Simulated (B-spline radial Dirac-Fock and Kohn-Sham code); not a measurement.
## How the levels of plutonium move as electrons are removed

Calculated with a radial B-spline solver, using ΔSCF Dirac-Fock with Breit, self-energy and vacuum polarisation, finite nucleus, configuration average. Each ion is free and in its tabulated ground configuration. Correlation and solid-state effects are left out.

Reference: Pu⁵²⁺, [Kr] 4d6, with K (1s) 124504.2 eV, L3 (2p3/2) 20773.1 eV, M5 (3d5/2) 6416.2 eV, N2 (4p1/2) 3716.8 eV, N3 (4p3/2) 3392.2 eV. Shifts from it, in eV (a dash: the subshell is empty, belongs to an open shell averaged over j, or its hole state is left out as unreliable):

```tsv
ion	configuration	K (1s)	L3 (2p3/2)	M5 (3d5/2)	N2 (4p1/2)	N3 (4p3/2)
Pu⁵³⁺	[Kr] 4d5	+107.6	+105.6	+95.3	+75.6	+72.7
Pu⁵⁴⁺	[Kr] 4d4	+216.4	+212.4	+191.6	+151.8	+145.9
Pu⁵⁵⁺	[Kr] 4d3	+326.4	+320.3	+288.7	+228.5	+219.6
Pu⁵⁶⁺	[Kr] 4d2	?	?	?	?	?
Pu⁵⁷⁺	[Kr] 4d1	+550.1	+539.5	+485.7	+383.7	+368.8
Pu⁵⁸⁺	[Ar] 3d10 4s2 4p6	+663.8	+650.8	+585.5	+462.1	+444.2
Pu⁵⁹⁺	[Ar] 3d10 4s2 4p5	+788.6	–	+685.3	–	–
```

Q: Give the missing shifts for Pu⁵⁶⁺.

A: K (1s) +437.6, L3 (2p3/2) +429.3, M5 (3d5/2) +386.8, N2 (4p1/2) +305.8, N3 (4p3/2) +293.9 (eV).
